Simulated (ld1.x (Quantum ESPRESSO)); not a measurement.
**Scattering properties, ultrasoft potential for neodymium (Nd)**

| Quantity | Value |
| --- | --- |
| Element | Nd |
| Generator | ld1.x (Quantum ESPRESSO) 7.5 |
| Type | ultrasoft |
| Functional | LDA (PZ) |
| Relativity | scalar-relativistic |
| Frozen core | [Kr] 4d10 4f3 |
| Valence charge | 11 |
| Reference configuration | 5s2 5p6 5d0 6s0 6p0 (charge +3) |
| Partial waves | 5s (bound): rcut 1.80, rcutus 2.10 bohr; 6s (bound, empty): rcut 1.80, rcutus 2.10 bohr; 5p (bound): rcut 2.05, rcutus 2.40 bohr; 6p (bound, empty): rcut 2.05, rcutus 2.40 bohr; 5d (bound, empty): rcut 2.40, rcutus 3.05 bohr; 5d channel at -0.25 Ry: rcut 2.40, rcutus 3.05 bohr |
| Local potential | all-electron potential smoothed inside 1.85 bohr (lloc = -2) |
| Core correction | Bessel-smoothed model core inside 1.20 bohr |
| Augmentation charge | built from norm-conserving waves at rcut, not smoothed further |

The phase is arctan(r·u′/u) with u = r·R(r), unwrapped; energies in Ry, scanned from -7 to 5 Ry. A pole is an energy at which the radial function vanishes at the test radius. The pseudo phase is shifted by a multiple of π to meet the all-electron one at the reference energy, and phase errors are pseudo minus all-electron; the curves can meet again beyond the range given. Levels narrower than the energy grid can be missing from the lists of poles.

| channel | radius (bohr) | reference energy (Ry) | poles, all-electron | poles, pseudo | unbroken range about the reference energy with phases within 0.05 rad | phase error 1 Ry above the reference energy (rad) |
| --- | --- | --- | --- | --- | --- | --- |
| s | 3.32 | -1.57 | -4.95, -0.03 | -4.95, -1.56, 1.11 | not even at the reference energy | -2.939 |
| p | 3.32 | -1.20 | -3.48, 1.01 | -3.48, -2.08, 2.50 | not even at the reference energy | +0.503 |
| d | 3.32 | -1.78 | -1.43, 2.88 | -1.42, -0.37 | below -0.5 | +0.025 |

A Bessel basis up to 400 Ry misses an occupied level by 0.51 Ry, so cutoffs and ghosts were not judged. Its overlap operator is not positive definite in a basis up to 400 Ry (lowest eigenvalue d -0.10), so the file is unfit for use: the generalised eigenproblem breaks down once the basis is large enough, and its test numbers describe a broken file.

Phases in the p channel:

```
E (Ry)  all-electron  pseudo
 -7.00         1.435   4.577
 -6.74         1.431   4.573
 -6.48         1.427   4.569
 -6.22         1.422   4.564
 -5.96         1.417   4.559
 -5.70         1.411   4.553
 -5.44         1.404   4.546
 -5.18         1.396   4.538
 -4.92         1.387   4.529
 -4.66         1.375   4.516
 -4.40         1.358   4.500
 -4.14         1.331   4.474
 -3.88         1.270   4.413
 -3.62         0.197   3.342
 -3.36        -1.677   1.465
 -3.10        -1.753   1.388
 -2.84        -1.794   1.344
 -2.58        -1.832   1.297
 -2.32        -1.876   1.192
 -2.06        -1.935  -1.648
 -1.80        -2.025  -1.856
 -1.54        -2.181  -1.950
 -1.28        -2.504  -2.067
 -1.02        -3.199  -2.261
 -0.76        -3.933  -2.637
 -0.50        -4.287  -3.302
 -0.24        -4.454  -3.906
  0.02        -4.549  -4.221
  0.28        -4.610  -4.384
  0.54        -4.655  -4.480
  0.80        -4.689  -4.543
  1.06        -4.718  -4.588
  1.32        -4.744  -4.621
  1.58        -4.768  -4.648
  1.84        -4.792  -4.670
  2.10        -4.819  -4.688
  2.36        -4.849  -4.704
  2.62        -4.886  -4.719
  2.88        -4.935  -4.733
  3.14        -5.007  -4.746
  3.40        -5.131  -4.758
  3.66        -5.387  -4.771
  3.92        -6.033  -4.784
  4.18        -6.935  -4.798
  4.44        -7.355  -4.812
  4.70        -7.532  -4.829
  4.96        -7.625  -4.848
```

The calculation behind this took 2.5 s (wall time) on one thread (processor not recorded).
